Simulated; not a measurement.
Si(Cl)2(I)(Me) (CH3Cl2ISi), SMILES [Si](I)(Cl)(C)Cl.

Geometry optimised at B3LYP-D3(BJ)/def2-SVP. The def2 effective core potentials stand for the cores of I; spin–orbit coupling is left out.

Two levels are set side by side: PBE/def2-SVPD and PBE0/def2-SVPD. Energy differences of separate SCF runs at the same geometry; the states with an electron removed or added have multiplicity 2 and 2. Differences are taken from unrounded values.

| quantity | PBE |
|---|---|
| vertical ionisation energy (eV) | 9.71 |
| vertical singlet–triplet gap (eV) | 4.84 |

Problem. These are the PBE values. What does PBE0 give? (The exact figures need the calculation; the answer reports its results.)

Solution. 
```tsv
quantity	PBE0	PBE minus PBE0
vertical ionisation energy (eV)	10.04	-0.32
vertical singlet–triplet gap (eV)	5.06	-0.22
```
